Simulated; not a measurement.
Reaction (redistribution): `N[SiH2][S][AlH2]` + `C[SiH]([SiH3])[SbH2]` → `N[SiH2][SbH2]` + `C[SiH]([SiH3])[S][AlH2]`

Computed with an electronic-structure code on PBE0-D4/def2-TZVP structures; ΔE is electronic, products minus reactants. CCSD(T)/CBS is the MP2 limit (def2-TZVPP, def2-QZVPP) plus CCSD(T) − MP2 in def2-TZVPP, frozen cores. Functionals use def2-TZVPP. B3LYP here is the variant with VWN-RPA as its local correlation; programs differ in this. def2 core potentials past Kr. For Sb outer-core shells are correlated without core-valence functions, which leaves a few kJ/mol of doubt a bond. Each species was taken in one conformer, which may not be the lowest. Close contacts that the SMILES don't draw, and that count in the energies: H···Al 1.96 Å in `C[SiH]([SiH3])[S][AlH2]`.

`N[SiH2][S][AlH2]`:

```xyz
10

N    -0.503    0.905    1.410
Si    0.288    1.218   -0.073
S     1.624   -0.305   -0.819
Al    0.169   -1.903   -1.031
H    -1.318    0.313    1.425
H     0.020    0.834    2.268
H    -0.772    1.457   -1.080
H     1.165    2.400    0.099
H     0.669   -3.310   -1.545
H    -1.343   -1.610   -0.653
```

`C[SiH]([SiH3])[SbH2]`:

```xyz
13

C    -0.141   -0.633   -1.884
Si    0.501    0.334   -0.404
Si   -1.224    1.017    1.014
Sb    2.191   -1.115    0.903
H    -0.823   -0.020   -2.476
H    -0.681   -1.525   -1.558
H     0.682   -0.949   -2.528
H     1.252    1.534   -0.878
H    -1.926   -0.183    1.548
H    -2.228    1.867    0.313
H    -0.666    1.789    2.157
H     2.138   -0.053    2.241
H     0.924   -2.063    1.551
```

`N[SiH2][SbH2]`:

Z-matrix (Å, degrees):
```
Si
Sb 1 2.576
N 1 1.722 2 106.8
H 1 1.494 2 110.2 3 -126.4
H 1 1.487 2 110.0 3 115.5
H 2 1.712 1 89.4 3 61.2
H 2 1.710 1 91.9 3 152.2
H 3 1.008 1 119.6 2 157.5
H 3 1.007 1 119.9 2 -59.1
```

`C[SiH]([SiH3])[S][AlH2]`:

Z-matrix (Å, degrees):
```
Si
Si 1 2.337
S 1 2.104 2 113.2
C 1 1.862 2 115.7 3 -137.1
Al 1 2.677 2 121.7 3 61.4
H 1 1.564 2 103.8 3 108.3
H 2 1.489 1 110.9 3 -175.7
H 2 1.484 1 109.0 3 -54.9
H 2 1.487 1 108.6 3 64.6
H 4 1.093 1 109.5 2 67.7
H 4 1.093 1 111.2 2 -52.1
H 4 1.092 1 110.1 2 -173.3
H 5 1.581 1 114.6 2 9.2
H 5 1.583 1 109.9 2 153.7
```

```json
{"level": "PBE-D4", "ΔE (kJ/mol)": "10.8", "difference from CCSD(T)/CBS": "-6.9"}
{"level": "PBE0-D4", "ΔE (kJ/mol)": "11.4", "difference from CCSD(T)/CBS": "-6.3"}
{"level": "B3LYP-D4", "ΔE (kJ/mol)": "19.8", "difference from CCSD(T)/CBS": "2.1"}
{"level": "ωB97M-V", "ΔE (kJ/mol)": "15.8", "difference from CCSD(T)/CBS": "-1.9"}
{"level": "B2PLYP", "ΔE (kJ/mol)": "20.4", "difference from CCSD(T)/CBS": "2.7"}
{"level": "PBE", "ΔE (kJ/mol)": "11.6", "difference from CCSD(T)/CBS": "-6.1"}
{"level": "r2SCAN", "ΔE (kJ/mol)": "12.0", "difference from CCSD(T)/CBS": "-5.7"}
{"level": "PBE0", "ΔE (kJ/mol)": "12.0", "difference from CCSD(T)/CBS": "-5.7"}
{"level": "B3LYP", "ΔE (kJ/mol)": "21.0", "difference from CCSD(T)/CBS": "3.3"}
{"level": "HF/def2-TZVPP", "ΔE (kJ/mol)": "30.3", "difference from CCSD(T)/CBS": "12.6"}
{"level": "SCS-MP2/def2-TZVPP", "ΔE (kJ/mol)": "20.8", "difference from CCSD(T)/CBS": "3.1"}
{"level": "HF/def2-QZVPP", "ΔE (kJ/mol)": "29.8", "difference from CCSD(T)/CBS": "12.1"}
{"level": "MP2/def2-QZVPP", "ΔE (kJ/mol)": "17.8", "difference from CCSD(T)/CBS": "0.1"}
{"level": "SCS-MP2/def2-QZVPP", "ΔE (kJ/mol)": "20.2", "difference from CCSD(T)/CBS": "2.5"}
{"level": "HF/CBS(def2)", "ΔE (kJ/mol)": "29.7", "difference from CCSD(T)/CBS": "12.0"}
{"level": "CCSD/CBS(def2)", "ΔE (kJ/mol)": "19.1", "difference from CCSD(T)/CBS": "1.4"}
{"level": "CCSD(T)/CBS", "ΔE (kJ/mol)": "17.7", "difference from CCSD(T)/CBS": "0"}
```

Largest T1 diagnostic among the species: 0.013.

In def2-TZVPP, CCSD(T) changes the Hartree–Fock value by −11.6 kJ/mol (the triples alone add −1.4 kJ/mol) and MP2 changes it by −11.7 kJ/mol.

CCSD(T)/CBS has its own doubt, a few kJ/mol and more with outer-core shells, so smaller differences from it don't rank the levels.

Wall times of runs on species here (9 to 14 atoms): PBE-D4/def2-TZVPP single point (4 runs), 3.3 to 6 s each; B3LYP-D4/def2-TZVPP single point (4 runs), 6 to 14 s each; B97M-V/def2-TZVPP single point (3 runs), 12 to 17 s each; MP2/def2-QZVPP single point (4 runs), 21 to 54 s each; PBE0-D4/def2-TZVP relaxation (4 runs), 36 s to 3.4 min each; CCSD(T)/def2-TZVPP single point (4 runs), 2.1 to 17 min each. They ran on 2 to 4 threads of Arm Neoverse N1 or Arm Neoverse V1 (where recorded). Some hosts were shared with other jobs. The program was a development build.
